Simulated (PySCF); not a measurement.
Computed structure and properties of [RaCl3(NH3)]−

System: [RaCl3(NH3)]− (singlet); start: template (C3v). Method: PySCF 2.14.0, RKS PBE0, Ra CRENBL with ECP78, Cl def2-SVP, N def2-SVP, H def2-SVP; non-relativistic Hamiltonian with scalar-relativistic core potentials where named; density fitting; no spin-orbit coupling.

Input of the relaxation:

```python
mol = gto.M(atom='''
Ra    -0.08849     0.08849    -0.08849
Cl     1.62431     1.80129     1.62431
Cl    -1.80129    -1.62431     1.62431
Cl     1.62431    -1.62431    -1.80129
N     -1.75699     1.75699    -1.75699
H     -2.37019     2.37019    -1.21999
H     -1.21999     2.37019    -2.37019
H     -2.37019     1.21999    -2.37019''',
    basis={'Ra': 'CRENBL', 'Cl': 'def2-SVP', 'N': 'def2-SVP', 'H': 'def2-SVP'},
    ecp={'Ra': 'CRENBL'},
    charge=-1, spin=0)
mf = dft.RKS(mol, xc='PBE0')
mf.grids.atom_grid = (50, 194)
mf = mf.density_fit()  # fitting sets: Ra AutoAux, Cl def2-universal-JKFIT, N def2-universal-JKFIT, H def2-universal-JKFIT
mf.conv_tol = 1e-08; mf.max_cycle = 55
mf.kernel(dm0)  # dm0: converged density of the start geometry
# quasi-Newton relaxation in Cartesian coordinates to a largest gradient under 0.00045 Eh/bohr, steps kept in the point group
```

Run from Python with OMP_NUM_THREADS=2; the lines above give its settings. Where DIIS fails, smearing, a level shift and second-order steps follow.
It took 75 s on 2 threads of Arm Neoverse V1 (shared host), from the converged density of the start.

Course of the relaxation:

| step | energy above end (eV) | largest force component within the symmetry (eV/Å) |
| --- | --- | --- |
| 0 | 0.2964 | 0.652 |
| 1 | 0.2340 | 0.480 |
| 2 | 0.1540 | 0.229 |
| 3 | 0.0716 | 0.114 |
| 4 | 0.0389 | 0.192 |
| 5 | 0.0209 | 0.102 |
| 6 | 0.0131 | 0.064 |
| 7 | 0.0047 | 0.067 |
| 8 | 0.0032 | 0.073 |
| 9 | 0.0031 | 0.058 |
| 10 | 0.0032 | 0.029 |
| 11 | 0.0019 | 0.012 |
| 12 | 0.0002 | 0.006 |
| 13 | 0.0000 | 0.005 |

Relaxed geometry (C3v):

```xyz
8

Ra    0.1255   -0.1255    0.1255
Cl    1.3648    2.2530    1.3648
Cl   -2.2530   -1.3648    1.3648
Cl    1.3648   -1.3648   -2.2530
N    -1.5756    1.5756   -1.5756
H    -2.1812    2.1812   -1.0225
H    -1.0225    2.1812   -2.1812
H    -2.1812    1.0225   -2.1812
```

| contact | Å |
| --- | --- |
| Ra1–Cl2 (Cl) | 2.955 |
| Ra1–Cl3 (Cl) | 2.955 |
| Ra1–Cl4 (Cl) | 2.955 |
| Ra1–N5 (NH3) | 2.946 |

On the finer grid (75, 302):

| Item | Value |
| --- | --- |
| HOMO | -3.24 eV |
| LUMO | 2.26 eV |
| Dipole about the centre of mass | 4.06 D |
| Set of Mulliken populations of Ra1 outside the core potential | s 2.16, p 6.36, d 0.84 |
| D3(BJ) dispersion energy (not in the energies) | -0.171 eV |

| atom | Mulliken (e) | Löwdin (e) | spin (e) |
| --- | --- | --- | --- |
| Ra1 | 0.65 | 0.04 | 0.00 |
| Cl2 | -0.59 | -0.40 | 0.00 |
| Cl3 | -0.59 | -0.40 | 0.00 |
| Cl4 | -0.59 | -0.40 | 0.00 |
| N5 | -0.31 | -0.09 | 0.00 |
| H6 | 0.14 | 0.09 | 0.00 |
| H7 | 0.14 | 0.09 | 0.00 |
| H8 | 0.14 | 0.09 | 0.00 |

On the grid (50, 194), as all that follows. Harmonic modes: a minimum within the noise of the softest modes; lowest 39 cm⁻¹ (negative: unstable), highest 3644 cm⁻¹, zero-point energy 1.065 eV.

Taking off one Cl (charge -1, singlet; the rest: singlet) in vacuum, both parts rigid, costs 3.51 eV; the small basis without counterpoise inflates it.

Rigid scan of Cl along the line from its metal:

```
distance to Cl2 (Å)  energy (eV)
               2.65        0.347
               2.75        0.136
               2.85        0.028
               2.95        0.000
               3.05        0.023
               3.15        0.082
               3.35        0.266
               3.65        0.605
               4.05        1.053
               4.55        1.525
```

Taking off one NH3 (charge 0, singlet; the rest: singlet) in vacuum, both parts rigid, costs 0.72 eV; the small basis without counterpoise inflates it.

Rigid scan of NH3 along the line from its metal:

| distance to N5 (Å) | energy (eV) |
| --- | --- |
| 2.65 | 0.170 |
| 2.75 | 0.065 |
| 2.85 | 0.014 |
| 2.95 | 0.000 |
| 3.05 | 0.011 |
| 3.15 | 0.038 |
| 3.35 | 0.118 |
| 3.65 | 0.253 |
| 4.05 | 0.410 |
| 4.55 | 0.546 |

One start shape was tried, so this needn't be the lowest isomer.
